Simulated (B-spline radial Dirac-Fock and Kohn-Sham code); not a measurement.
Ionisation energies of mendelevium ions, computed and tabulated

These are calculated numbers from a radial B-spline solver; the model is relaxed Dirac-Fock hole states (ΔSCF) with Breit and QED corrections and a finite nucleus. Each value is the difference of the configuration-average energies of two neighbouring ions in their tabulated ground configurations. The model has no electron correlation. NIST's values refer to the lowest levels; many for high charge states are themselves semi-empirical or theoretical. Where a p, d or f shell is open in either ion the computed value averages over both j values and all terms, while the table refers to the lowest levels; that difference holds spin-orbit splitting (largest in heavy or highly charged ions), term energies where several electrons share open shells, and correlation, and it can reach 10 % or more.

```
  ion  configuration  computed (eV)    NIST (eV)         kind  NIST − computed (eV)
Md⁷³⁺      [Ar] 3d10         9551.7    9430 ± 90  theoretical               -121.69
Md⁷⁴⁺       [Ar] 3d9         9746.5    9620 ± 90  theoretical               -126.54
Md⁷⁵⁺       [Ar] 3d8         9943.0   9810 ± 100  theoretical               -133.02
Md⁷⁶⁺       [Ar] 3d7        10141.1  10020 ± 110  theoretical               -121.12
Md⁷⁷⁺       [Ar] 3d6        10340.8  10220 ± 120  theoretical               -120.84
Md⁷⁸⁺       [Ar] 3d5        10542.2  10410 ± 120  theoretical               -132.19
Md⁷⁹⁺       [Ar] 3d4        10745.2  10930 ± 140  theoretical               +184.83
Md⁸⁰⁺       [Ar] 3d3        10949.8  11130 ± 150  theoretical               +180.23
Md⁸¹⁺       [Ar] 3d2        11156.0  11350 ± 160  theoretical               +194.01
Md⁸²⁺       [Ar] 3d1        11363.8  11560 ± 170  theoretical               +196.15
Md⁸³⁺   [Ne] 3s2 3p6        12687.6  12130 ± 190  theoretical               -557.58
Md⁸⁴⁺   [Ne] 3s2 3p5        12876.4  12310 ± 200  theoretical               -566.37
Md⁸⁵⁺   [Ne] 3s2 3p4        13066.2  12500 ± 220  theoretical               -566.24
Md⁸⁶⁺   [Ne] 3s2 3p3        13257.2  12680 ± 240  theoretical               -577.19
Md⁸⁷⁺   [Ne] 3s2 3p2        13449.2  14560 ± 250  theoretical              +1110.80
Md⁸⁸⁺   [Ne] 3s2 3p1        13642.3  14800 ± 300  theoretical              +1157.72
Md⁸⁹⁺       [Ne] 3s2        15230.0  15200 ± 300  theoretical                -30.04
Md⁹⁰⁺       [Ne] 3s1        15436.3  15400 ± 300  theoretical                -36.30
Md⁹¹⁺   [He] 2s2 2p6        33107.6  31000 ± 300  theoretical              -2107.61
```

Problem. Where in this range is the largest relative jump, and why?

Solution. From Md⁹⁰⁺ (15436.3 eV) to Md⁹¹⁺ (33107.6 eV), a factor of 2.14. The configuration goes from [Ne] 3s1 to [He] 2s2 2p6, so the next electron comes out of a deeper subshell.
